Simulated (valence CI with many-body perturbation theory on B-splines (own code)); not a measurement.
# Bk65+ in brief

Method: valence CI with perturbative core correlation (CI+MBPT): four valence electrons over a frozen Dirac-Fock core [Ar] 3d10, radial functions for each j: 11 s, 11 p, 9 d, 7 f, 5 g, 2 h, 1 i, with the one-electron correlation potential Σ1 (screened to all orders), the two-electron term Σ2, the three-electron term Σ3, Breit, model QED; selected single and double excitations, second order for the rest (own B-spline code, finite nucleus).

The last digits are not significant, and no measured levels were compared; by estimate large intervals hold to a few tenths of a per cent, small ones and those within an open d or f shell to about a per cent.

Levels are named by their leading jj configuration (3d3/2^4 stands for four electrons in 3d with j = 3/2), which in mixed levels can hold well under half, so a name can repeat and another be missing.

Rates and lifetimes use the calculated energies. Strong lines usually hold to 10 to 20 %, long lifetimes can be off by a factor of two.

**Question.** What is the ground level?

**Answer.** (4s^2 4p1/2^2) J=0, composition 68 % 4s2 4p2 3P + 32 % 4s2 4p2 1S.

**Question.** What is the ionisation energy?

**Answer.** 4945.3 eV; NIST lists 4940 ± 30 eV (theoretical).

**Question.** What are the static dipole polarisabilities of the lowest levels?

**Answer.** (4s^2 4p1/2^2) J=0 0.00552 bohr³, of which the core gives 0.000539.

**Question.** Name the longest-lived excited levels whose lifetime is computed, and their main decay.

**Answer.** (4s^2 4p1/2 4p3/2) J=2 at 30.636 Ry lives 20.3 ns, mostly by E2 to (4s^2 4p1/2^2) J=0; (4s^2 4p1/2 4p3/2) J=1 at 30.188 Ry lives 2.44 ns, mostly by M1 to (4s^2 4p1/2^2) J=0; (4s^2 4p3/2 4d5/2) J=4 at 84.533 Ry lives 1.27 ns, mostly by M1 to (4s^2 4p1/2 4d5/2) J=3.

**Question.** How well does LS coupling describe the low levels?

**Answer.** Among the lowest 20 levels the leading LS term, summed over configurations, holds 59 % on average. For single configurations the figures are 58 % in LS and 98 % in jj coupling. Terms mix most in the J = 2 level at 67.454 Ry, where the leading one holds 26 %.

**Question.** Where does the other parity begin?

**Answer.** At (4s 4p1/2^2 4p3/2) J=2, 42.146 Ry.

Run time: the calculation behind this took 2.9 min of wall time on one thread of Arm Neoverse V2. The host was shared with other jobs.
